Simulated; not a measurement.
# Nudged elastic band run: B₉PtN₉

The input (input.yaml):

```yaml
crystal:
  lattice:
    - [7.53, 0.0, 0.0]
    - [-3.765, 6.521171, 0.0]
    - [0.0, 0.0, 12.0]
  atoms:
    - { symbol: B, position: [-0.00925828, -0.00731239, 0.08077669] }
    - { symbol: "N", position: [0.21277784, 0.10291889, 0.08217448] }
    - { symbol: B, position: [-0.01433941, 0.32373392, 0.09227559] }
    - { symbol: "N", position: [0.21315607, 0.43751011, 0.09052051] }
    - { symbol: B, position: [-0.00925339, 0.65988475, 0.08079015] }
    - { symbol: "N", position: [0.21278864, 0.7716918, 0.08219921] }
    - { symbol: B, position: [0.32429665, -0.00692633, 0.08179534] }
    - { symbol: "N", position: [0.54648984, 0.10416104, 0.08265727] }
    - { symbol: B, position: [0.32687806, 0.32373353, 0.09223082] }
    - { symbol: "N", position: [0.54770226, 0.43786223, 0.08233076] }
    - { symbol: B, position: [0.32691296, 0.66501906, 0.09215641] }
    - { symbol: "N", position: [0.54770292, 0.77167783, 0.08225457] }
    - { symbol: B, position: [0.6575971, -0.0069327, 0.08184319] }
    - { symbol: "N", position: [0.87894906, 0.10292407, 0.08222121] }
    - { symbol: B, position: [0.65759692, 0.32638041, 0.0819013] }
    - { symbol: "N", position: [0.87896267, 0.43786386, 0.08230628] }
    - { symbol: B, position: [0.65794052, 0.65988707, 0.08082142] }
    - { symbol: "N", position: [0.87979795, 0.77080576, 0.07817676] }
    - { symbol: Pt, position: [0.21280935, 0.43712528, 0.25806744] }
basis:
  ecutwfc: 420.0
kpoints:
  mp_grid: { grid: [2, 2, 1] }
hamiltonian:
  xc: pbe
scf:
  occupations: { method: gaussian, width: 0.02 }
  lower_state_search: "off"
neb:
  images: 3
  f_tol: 0.03
  initial_path: idpp
  max_iterations: 59
  final_atoms:
    - { symbol: B, position: [-0.00925338, -0.0067819, 0.08079015] }
    - { symbol: "N", position: [0.21278865, 0.10502515, 0.08219921] }
    - { symbol: B, position: [-0.00925827, 0.32602096, 0.08077669] }
    - { symbol: "N", position: [0.21277785, 0.43625224, 0.08217448] }
    - { symbol: B, position: [-0.0143394, 0.65706727, 0.09227559] }
    - { symbol: "N", position: [0.21315608, 0.77084346, 0.09052051] }
    - { symbol: B, position: [0.32691297, -0.00164759, 0.09215641] }
    - { symbol: "N", position: [0.54770293, 0.10501118, 0.08225457] }
    - { symbol: B, position: [0.32429666, 0.32640702, 0.08179534] }
    - { symbol: "N", position: [0.54648985, 0.43749439, 0.08265727] }
    - { symbol: B, position: [0.32687807, 0.65706688, 0.09223082] }
    - { symbol: "N", position: [0.54770227, 0.77119558, 0.08233076] }
    - { symbol: B, position: [0.65794053, -0.00677958, 0.08082142] }
    - { symbol: "N", position: [0.87979796, 0.10413911, 0.07817676] }
    - { symbol: B, position: [0.65759711, 0.32640065, 0.08184319] }
    - { symbol: "N", position: [0.87894907, 0.43625742, 0.08222121] }
    - { symbol: B, position: [0.65759693, 0.65971376, 0.0819013] }
    - { symbol: "N", position: [0.87896268, 0.77119721, 0.08230628] }
    - { symbol: Pt, position: [0.21280936, 0.77045863, 0.25806744] }
  order_check: true
```

Run as:

```bash
$ dft run input.yaml --threads 1 --pin off --max-ram 3072MiB --backend cpu --events-out ev --progress --plain --runs-dir out
```

Output, in part (warnings, iteration lines):

```
NEB end point (image 0): max|allowed force component| = 9.622e-3 eV/Å (the criterion of neb.relax_end_points is 1.000e-2)
NEB end point (image 4): max|allowed force component| = 9.622e-3 eV/Å (the criterion of neb.relax_end_points is 1.000e-2)
NEB iter   1: max|band force component| = 1.732e0 eV/Å  barrier→ = 1.1026 eV  barrier← = 1.1026 eV  Δτ_max = 0.2000 Å  (45 SCF iters)
NEB iter   2: max|band force component| = 5.518e-1 eV/Å  barrier→ = 0.8165 eV  barrier← = 0.8165 eV  Δτ_max = 0.2000 Å  (27 SCF iters)
NEB iter   3: max|band force component| = 2.066e0 eV/Å  barrier→ = 0.9281 eV  barrier← = 0.9281 eV  Δτ_max = 0.0983 Å  (25 SCF iters)
NEB iter   4: max|band force component| = 3.371e-1 eV/Å  barrier→ = 0.7702 eV  barrier← = 0.7702 eV  CI = image 2  Δτ_max = 0.0189 Å  (25 SCF iters)
NEB iter   5: max|band force component| = 6.624e-2 eV/Å  barrier→ = 0.7681 eV  barrier← = 0.7681 eV  CI = image 2  Δτ_max = 0.0049 Å  (21 SCF iters)
NEB iter   6: max|band force component| = 1.271e-2 eV/Å  barrier→ = 0.7678 eV  barrier← = 0.7678 eV  CI = image 2  CI's point: of a kind that is not told: the force calls were inconclusive, a negative curvature could not be distinguished from the path's own, the only one lies far off the path, or fixed occupations may fill a level only in part  Δτ_max = 0.0000 Å  (336 SCF iters)
```

The run converged. By the program's own check the climbing image is of a kind that is not told: the force calls were inconclusive, a negative curvature could not be distinguished from the path's own, the only one lies far off the path, or fixed occupations may fill a level only in part (lowest curvatures found: -5.14 and 0.72 eV/Å²). Limits of this set-up: slab without dipole correction.

Final band (atoms are numbered from 1 in the order of the input):

| image | path coordinate (Å) | energy (eV) | B3–Pt19 (Å) | N4–Pt19 (Å) | B9–Pt19 (Å) |
| --- | --- | --- | --- | --- | --- |
| 0 | 0.00 | 0.00 | 2.48 | 2.01 | 2.48 |
| 1 | 0.64 | 0.19 | 2.62 | 2.06 | 2.90 |
| 2 | 1.28 | 0.77 | 2.86 | 2.42 | 3.37 |
| 3 | 1.92 | 0.19 | 3.23 | 2.89 | 3.87 |
| 4 | 2.56 | 0.00 | 3.60 | 3.28 | 4.38 |

Time of the run: 8 min on 1 thread of Arm Neoverse V2, on a shared host, peak memory 1 GiB.
